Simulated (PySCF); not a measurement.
The PySCF input:
```python
from pyscf import gto, scf, dft

mol = gto.Mole()
mol.atom = '''
    C     2.404242    0.020225    0.084820
    C     1.212010    0.010196    0.042759
    C    -0.262040   -0.002204   -0.009245
    F    -0.709841   -0.977049   -0.802178
    F    -0.787142   -0.193458    1.202069
    F    -0.739158    1.151695   -0.478781
'''
mol.basis = '6-31g**'
mol.charge = 0
mol.spin = 1
mol.verbose = 4
mol.build()

mf = dft.UKS(mol)
mf.xc = 'pbe'
mf = mf.density_fit(auxbasis='def2-universal-jkfit')
mf.kernel()
```

Problem. What does this run give for the Mulliken (on the basis functions themselves) charges in atom order, dipole moment, nuclear repulsion energy?

Solution. 
- Mulliken (on the basis functions themselves) charges in atom order = C1 -0.30, C2 0.20, C3 0.81, F4 -0.24, F5 -0.24, F6 -0.24
- dipole moment = 0.88 D
- nuclear repulsion energy = 222.2569 Eh

These values belong to the state on which the SCF converged, which isn't shown to be the lowest.
